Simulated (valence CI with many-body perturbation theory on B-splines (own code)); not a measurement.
**Ra⁶⁶⁺: E2, M1 decay**

Computed by valence CI with perturbative core correlation (CI+MBPT): four valence electrons over a frozen Dirac-Fock core [Ar], radial functions for each j: 9 s, 9 p, 10 d, 8 f, 5 g, 3 h, 1 i, with the one-electron correlation potential Σ1, the two-electron term Σ2, the three-electron term Σ3, Breit, model QED; selected CI, second order for the rest (own B-spline code, finite nucleus).

No measured spectrum was set against this ion. As an estimate, large intervals hold to a few tenths of a per cent, small ones and those within an open d or f shell to about a per cent. The list stops below the first excitations out of the core. Only levels of the ground parity were solved; by the run's estimate the other parity begins above the list, which can be wrong where configurations are misplaced.

Lines 1 to 5 of 5 in falling wavelength, among levels below 305.04 eV, chosen from the decays that carry over 1 % of a level's rate. Wavelengths and rates use the calculated energies. Electric multipoles are in the length gauge, E1 and E2 with the static RPA response of the core. Weak lines are less certain than strong ones. Lines between different terms over intervals too small for the method are left out, as are lines whose strength nearly cancels. Branching is blank where the lifetime is uncertain.

Levels are named by their leading jj configuration (3d3/2^4 stands for four electrons in 3d with j = 3/2), which in mixed levels can hold well under half, so a name can repeat and another be missing.

```
λ vac (nm)                Upper                Lower  Type   A (s⁻¹)  Branch %
     334.3  (3d3/2^3 3d5/2) J=3  (3d3/2^3 3d5/2) J=2    M1  2.42e+02          
     126.6  (3d3/2^3 3d5/2) J=3  (3d3/2^3 3d5/2) J=4    M1  3.33e+03          
     62.63  (3d3/2^3 3d5/2) J=2  (3d3/2^3 3d5/2) J=1    M1  4.21e+04      71.8
     8.045  (3d3/2^3 3d5/2) J=1        (3d3/2^4) J=0    M1  4.39e+07     100.0
     7.129  (3d3/2^3 3d5/2) J=2        (3d3/2^4) J=0    E2  1.65e+04      28.2
```

Cost: the calculation behind this took 76 s on one thread of Arm Neoverse V1. The host was shared with other jobs, which can slow a run.
